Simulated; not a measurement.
Species: At II. Configuration: [Hg] 6p2 5f2 (not the ground configuration). Method: Dirac Kohn-Sham, PBE, spin-unpolarised, spherical densities, point nucleus; open shells fill j = l - 1/2 first; computed with a radial shooting solver on a logarithmic mesh with Libxc functionals.

X-ray form factor f0, the Fourier transform of the density (f0(0) = 84):

sin(theta)/lambda (1/angstrom)  f0 (electrons)
0.05                                    82.244
0.1                                     79.093
0.15                                    75.578
0.2                                     71.696
0.25                                    67.727
0.3                                     63.893
0.4                                     56.941
0.5                                     50.996
0.6                                     45.953
0.8                                     37.982
1                                       31.867
1.25                                    25.824
1.5                                     21.274
2                                       15.941

Cost: the run behind this took 0.33 s on one thread (processor not recorded).
